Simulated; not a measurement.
One change: `C=C([SiH3])SC` becomes `BOC(=C)[SiH3]`.

PBE0-D4/def2-TZVP geometries, multiplicity 1. Each molecule was computed in one conformer, which needn't be the lowest.

| property | `C=C([SiH3])SC` |
| --- | --- |
| HOMO energy (PBE/def2-TZVPP) / eV | -5.19 |
| LUMO energy (B3LYP/def2-TZVPP) / eV | -0.72 |
| HOMO energy (ωB97M-V/def2-TZVPP) / eV | -8.37 |
| size of the dipole moment (B3LYP/def2-TZVPP) / D | 0.97 |
| HOMO energy (B3LYP/def2-TZVPP) / eV | -6.05 |
| LUMO energy (PBE/def2-TZVPP) / eV | -1.45 |

(1) Give the same properties after the change, and the shifts. (Estimate.)

## Answers

(1) The calculation gave: 
```json
{"property": "HOMO energy (PBE/def2-TZVPP) / eV", "`BOC(=C)[SiH3]`": "-6.58", "shift": "-1.39"}
{"property": "LUMO energy (B3LYP/def2-TZVPP) / eV", "`BOC(=C)[SiH3]`": "-1.19", "shift": "-0.47"}
{"property": "HOMO energy (ωB97M-V/def2-TZVPP) / eV", "`BOC(=C)[SiH3]`": "-9.85", "shift": "-1.48"}
{"property": "size of the dipole moment (B3LYP/def2-TZVPP) / D", "`BOC(=C)[SiH3]`": "0.82", "shift": "-0.15"}
{"property": "HOMO energy (B3LYP/def2-TZVPP) / eV", "`BOC(=C)[SiH3]`": "-7.42", "shift": "-1.37"}
{"property": "LUMO energy (PBE/def2-TZVPP) / eV", "`BOC(=C)[SiH3]`": "-1.97", "shift": "-0.52"}
```

With PBE0 the HOMO falls by 1.38 eV and the LUMO falls by 0.44 eV, so the gap widens by about 0.94 eV. PBE moves the HOMO by -1.39 eV and ωB97M-V by -1.48 eV. Dipoles are sizes alone; their direction can turn.

B3LYP here is the variant with VWN-RPA as its local correlation; programs differ in this.

Positive LUMOs are unbound, so they and the gaps depend on the basis.

Wall times of runs on species here (12 to 13 atoms): PBE0-D4/def2-TZVPP single point (2 runs), 2.8 to 3.6 s each; wB97M-V/def2-TZVPP single point (2 runs), 9 to 13 s each; PBE0-D4/def2-TZVP relaxation (2 runs), 23 to 34 s each. They ran on 4 threads of AMD EPYC 7B13 or Arm Neoverse V2. The hosts were shared, so the times are rough. The program was a development build.
